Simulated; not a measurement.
Reaction: BPH4 (SMILES BP) → BPH3 (SMILES [BH]P, doublet) + H (doublet) (the B-H bond breaks)
Each species at its own B3LYP-D3(BJ)/def2-TZVP minimum.

Property: bond dissociation energy (enthalpy at 298 K, B3LYP-D3(BJ) rigid-rotor harmonic-oscillator terms), in kcal/mol. Radicals and triplets start from unrestricted determinants; spin-orbit coupling is neglected. CBS(X,Y): correlation extrapolated as X^-3, Hartree-Fock from the larger set (Q,5: extrapolated as (X+1)exp(-9√X)). A bracket is a step between two methods taken in the basis named. The functionals are non-relativistic, so their misses hold any scalar relativity. Double hybrids freeze cores in their MP2 part. '+ core + X2C': CCSD(T) terms for core correlation (cc-pwCVTZ, 1s frozen past Ne) and scalar relativity (cc-pVTZ-DK). For partners of very few electrons the exact lower level stands in for a higher one.

CCSD(T)/CBS(cc-pV(Q+d)Z,cc-pV(5+d)Z) + [CCSDT(Q) - CCSD(T)]/cc-pV(T+d)Z + core + X2C gives 102.7 kcal/mol.

Task: What does PBE/def2-TZVPD give here, and how do the other levels compare?

Result: PBE gives 97.7 kcal/mol, 5.0 kcal/mol below it. Differences of the others: B3LYP/def2-TZVPD -1.2; wB97M-V/def2-TZVPD 0.8; B2PLYP/def2-TZVPD -1.7; CCSD(T)/CBS(cc-pV(Q+d)Z,cc-pV(5+d)Z) + core + X2C 0.1 kcal/mol. Nearer than PBE: B3LYP/def2-TZVPD, wB97M-V/def2-TZVPD, B2PLYP/def2-TZVPD, CCSD(T)/CBS(cc-pV(Q+d)Z,cc-pV(5+d)Z) + core + X2C.
